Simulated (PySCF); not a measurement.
Here is a job for PySCF.
```python
from pyscf import gto, scf, dft

mol = gto.Mole()
mol.atom = '''
    O    -0.00407297    0.07202035    1.17779240
    C     0.01523432    1.11149462    0.36439717
    C    -0.01720427   -1.02440881    0.38574577
    C     0.01590251    0.77672463   -0.94435828
    C    -0.00581900   -0.65162965   -0.92354072
    H    -0.03380726   -1.98146239    0.86699691
    H     0.02937772    1.41963845   -1.79726451
    H    -0.01166803   -1.28742368   -1.78553519
'''
mol.basis = 'pc-2'
mol.spin = 1
mol.verbose = 4
mol.build()

mf = dft.UKS(mol)
mf.xc = 'lda,vwn'
mf = mf.density_fit(auxbasis='def2-universal-jkfit')
mf.kernel()
```

What dipole moment does DF-SVWN5/pc-2 in PySCF give?

1.38 D

Estimate the HOMO energy that DF-SVWN5/pc-2 returns for this input.

-5.87 eV

Predict the number of basis functions from DF-SVWN5/pc-2.

192

Give the total energy at the level DF-SVWN5/pc-2.

-227.474524 Ha

What is the computed <S^2> (DF-SVWN5/pc-2)?

0.757

What nuclear repulsion energy does DF-SVWN5/pc-2 give?

153.5274 Eh

These values belong to the state on which the SCF converged, which isn't shown to be the lowest.
